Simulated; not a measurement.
Reactions of CH4BrFSi, SMILES `C[SiH](F)Br`.

Calculated with an electronic-structure code (gas phase, PBE0-D4/def2-TZVP geometries, no zero-point term in ΔE). CCSD(T)/CBS adds triple-zeta CCSD(T) − MP2 to the extrapolated MP2 energy (def2 sets, frozen cores). This one scheme is used for every species. DFT in def2-TZVPP. def2 core potentials past Kr. For Br, Ga, Sc, Ti, W outer-core shells are correlated without core-valence functions, which leaves a few kJ/mol of doubt a bond. Scalar relativity is left out up to krypton. One conformer a species, not always the lowest.

```
                                                                                      reaction  CCSD(T)/CBS(def2) (kcal/mol)
                                                    `C[SiH](F)Br` + `BC` → `BC[SiH](C)F` + HBr                          20.0
                                                      `C[SiH](F)Br` + PH₃ → `C[SiH](F)P` + HBr                          20.8
                             `C[SiH](F)Br` + `NC[SiH](Cl)Cl` → `N[SiH](F)Br` + `CC[SiH](Cl)Cl`                         -25.2
            `C[SiH](F)Br` + `[F][Ti]([F])([SH])[Cl]` → `C[SiH](F)S` + `[F][Ti]([F])([Cl])[Br]`                          -4.0
                                                 `C[SiH](F)Br` + `C=C` → `C=C[SiH](F)Br` + CH₄                          -1.0
`C[SiH](F)Br` + `[O]=[W]([OH])([F])([Cl])[Cl]` → `C[SiH](O)Br` + `[O]=[W]([F])([F])([Cl])[Cl]`                             ?
                     `C[SiH](F)Br` + `[CH3][Sc]([F])[Cl]` → `C[SiH](C)Br` + `[F][Sc]([F])[Cl]`                             ?
                        `C[SiH](F)Br` + `N=[CH][AlH][NH2]` → `C[SiH](F)C=N` + `[NH2][AlH][Br]`                             ?
           `C[SiH](F)Br` + `C=C[SiH]([SiH3])[SiH3]` → `C=C[SiH](F)Br` + `C[SiH]([SiH3])[SiH3]`                           1.4
                       `C[SiH](F)Br` + `[SiH3][GaH][Cl]` → `C[SiH](F)[SiH3]` + `[Cl][GaH][Br]`                           1.5
```

Q: Fill in the missing values. (Estimate.)

A: Computed: `C[SiH](F)Br` + `[O]=[W]([OH])([F])([Cl])[Cl]` → `C[SiH](O)Br` + `[O]=[W]([F])([F])([Cl])[Cl]`: +4.3 kcal/mol; `C[SiH](F)Br` + `[CH3][Sc]([F])[Cl]` → `C[SiH](C)Br` + `[F][Sc]([F])[Cl]`: -23.8 kcal/mol; `C[SiH](F)Br` + `N=[CH][AlH][NH2]` → `C[SiH](F)C=N` + `[NH2][AlH][Br]`: -15.7 kcal/mol.

Largest T1 diagnostic: 0.025, for `[F][Ti]([F])([SH])[Cl]`, so its coupled-cluster energy is less sure.

Wall times of runs on species here (2 to 15 atoms): PBE0-D4/def2-TZVPP single point (29 runs), 0.25 to 13 s each on 2 to 4 threads, plus one NVIDIA H100 GPU for one of the runs; PBE0-D4/def2-TZVP relaxation (29 runs), 0.85 s to 2 min each on 2 to 4 threads, plus one NVIDIA H100 GPU for 2 of the runs; CCSD(T)/def2-TZVPP single point (29 runs), 0.55 s to 7.6 min each on 2 to 4 threads, plus one NVIDIA H100 GPU for 5 of the runs; PBE0-D4/def2-TZVP vibrational analysis (24 runs), 1.7 s to 3.7 min each on 2 to 4 threads, plus one NVIDIA H100 GPU for one of the runs. They ran on various AMD EPYC, Arm Neoverse and Intel Xeon processors (where recorded). Some hosts and some GPUs were shared, and the program was a development build.
